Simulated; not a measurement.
Reactions of C2H6OSSi, SMILES `[SiH3]SC1CO1`.

Program: an electronic-structure code. Geometries: PBE0-D4/def2-TZVP. ΔE: electronic, gas phase. CBS: MP2 limit from def2 TZ/QZ plus the TZ coupled-cluster correction, frozen cores. This one scheme is used for every species. Functionals use def2-TZVPP. For Se outer-core shells are correlated without core-valence functions, which leaves a few kJ/mol of doubt a bond. Scalar relativity is left out up to krypton. One conformer a species, not always the lowest.

```csv
reaction,B2PLYP (eV),HF/CBS(def2) (eV),CCSD(T)/CBS(def2) (eV)
`[SiH3]SC1CO1` + `C=C[SiH2]N` → `C=C[SiH2]N[SiH3]` + `SC1CO1`,0.00,-0.09,0.01
`[SiH3]SC1CO1` + `CC(F)S` → `CC(F)S[SiH3]` + `SC1CO1`,0.09,0.10,0.08
`[SiH3]SC1CO1` + `O[SiH2][SeH]` → `O[SiH2][Se][SiH3]` + `SC1CO1`,-0.06,-0.07,-0.09
`[SiH3]SC1CO1` + `CO[SiH](O)F` → `CO[SiH](F)O[SiH3]` + `SC1CO1`,-0.51,-0.73,-0.47
`[SiH3]SC1CO1` + `BO` → `BO[SiH3]` + `SC1CO1`,-0.28,-0.48,-0.23
`[SiH3]SC1CO1` + `COB(O)F` → `COB(F)O[SiH3]` + `SC1CO1`,-0.36,-0.54,-0.32
`[SiH3]SC1CO1` + NH₃ → `NC1CO1` + `[SiH3]S`,-0.06,-0.19,0.00
```

Largest T1 diagnostic: 0.014, for `BO`.

Wall times of runs on species here: PBE0-D4/def2-TZVP vibrational analysis (13 runs), 7.5 s to 5.3 min each. They ran on 2 to 4 threads of various AMD EPYC, Arm Neoverse and Intel Xeon processors (where recorded). Some shared hosts; development build.
